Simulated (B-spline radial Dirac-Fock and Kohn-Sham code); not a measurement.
Magnetic form factor of the 4d shell of No⁶¹⁺

System: nobelium as No⁶¹⁺ in the configuration 1s2 2s2 2p6 3s2 3p6 3d10 4s2 4p6 4d5.

The run's input, task.json:

```json
{"items": [{
  "Z": 102,
  "q": 61,
  "cfg": [[1, 0, 2], [2, 0, 2], [2, 1, 6], [3, 0, 2], [3, 1, 6], [3, 2, 10], [4, 0, 2], [4, 1, 6], [4, 2, 5]],
  "A": 259,
  "rrms": 5.8989,
  "do": ["scatter"],
  "s": [0.0, 0.05, 0.1, 0.15, 0.2, 0.25, 0.3, 0.35, 0.4, 0.45, 0.5, 0.6, 0.7, 0.8, 0.9, 1.0, 1.1, 1.2, 1.4, 1.6, 1.8, 2.0, 2.5, 3.0, 3.5, 4.0, 5.0, 6.0],
  "pz": [0, 0.1, 0.2, 0.3, 0.4, 0.5, 0.6, 0.8, 1.0, 1.2, 1.4, 1.6, 1.8, 2.0, 2.5, 3.0, 4.0, 5.0, 7.0, 10.0, 15.0, 20.0, 30.0, 40.0, 60.0, 100.0],
  "hv_scatter": [1000, 2000, 8047.8, 20000, 30000, 50000, 100000, 1000000]
}]}
```

Command: `python xray_run.py task.json out`

Method: configuration-average Dirac-Fock orbitals. Computed with an atomic code on a B-spline grid. ⟨j_K⟩ is the integral of the 4d radial density with the spherical Bessel function j_K(4πsr), s = sin θ/λ.

```
s (Å⁻¹)    ⟨j0⟩    ⟨j2⟩    ⟨j4⟩
      0  1.0000  0.0000  0.0000
   0.05  0.9985  0.0006  0.0000
    0.1  0.9940  0.0024  0.0000
   0.15  0.9865  0.0054  0.0000
    0.2  0.9761  0.0095  0.0000
   0.25  0.9628  0.0148  0.0001
    0.3  0.9469  0.0210  0.0002
   0.35  0.9283  0.0283  0.0003
    0.4  0.9073  0.0364  0.0005
   0.45  0.8840  0.0454  0.0008
    0.5  0.8585  0.0550  0.0012
    0.6  0.8020  0.0760  0.0024
    0.7  0.7393  0.0985  0.0042
    0.8  0.6723  0.1215  0.0068
    0.9  0.6026  0.1443  0.0104
      1  0.5321  0.1658  0.0149
    1.1  0.4623  0.1854  0.0204
    1.2  0.3947  0.2023  0.0270
    1.4  0.2712  0.2264  0.0428
    1.6  0.1688  0.2357  0.0610
```

Radial moments of the shell: ⟨r²⟩ = 0.08200, ⟨r⁴⟩ = 0.009807, ⟨r⁶⟩ = 0.001529 in powers of bohr.
